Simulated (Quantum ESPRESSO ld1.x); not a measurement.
Excited configurations of Fm XII: one electron is placed in a higher orbital outside [Hg] 5f6 6p2. The ground configuration is [Hg] 5f7 6p2. All-electron calculation, scalar-relativistic Kohn-Sham, LDA (Slater exchange, VWN5 correlation), spin-polarised, spherical densities, point nucleus; open shells are filled with parallel spins first (spin-orbit coupling, left out, can overturn this in heavy ions). Program: ld1.x of Quantum ESPRESSO 7.5. Excitation = E - E(ground); binding = E(ion) - E, where the ion is the core of charge +12; n* = 12/sqrt(2 binding) in atomic units. These energies are relativistic, and a one-electron ion of charge +12 with no core already has n* below n in this formula (scalar-relativistic equation, point nucleus: 6d 5.999, 6f 5.999, 7s 6.997, 7p 6.998, 7d 6.999, 7f 6.999).

outer orbital  excitation (eV)  binding (eV)     n*  eigenvalue (eV)
6d                      48.643        146.98  3.651          -139.96
6f                      93.097        102.53  4.371          -97.279
7s                      68.403        127.22  3.924          -122.21
7p                      87.479        108.14  4.256          -103.94
7d                      107.98        87.647  4.728          -84.181
7f                      128.54        67.083  5.404          -64.298

The Delta-SCF ionisation energy is 195.62 eV (NIST Atomic Spectra Database: 209 eV, theoretical). Self-interaction in the functional shifts the binding energies and quantum defects, so they are the method's values and not measured ones. Open shells are spherical and high-spin; term and fine-structure splittings are not resolved. Spin-orbit splitting is averaged out at the scalar-relativistic level.

Time and hardware: 8 timed runs behind this took 0.95 to 1.2 s of wall time each (median 1 s), on one thread (processor not recorded).
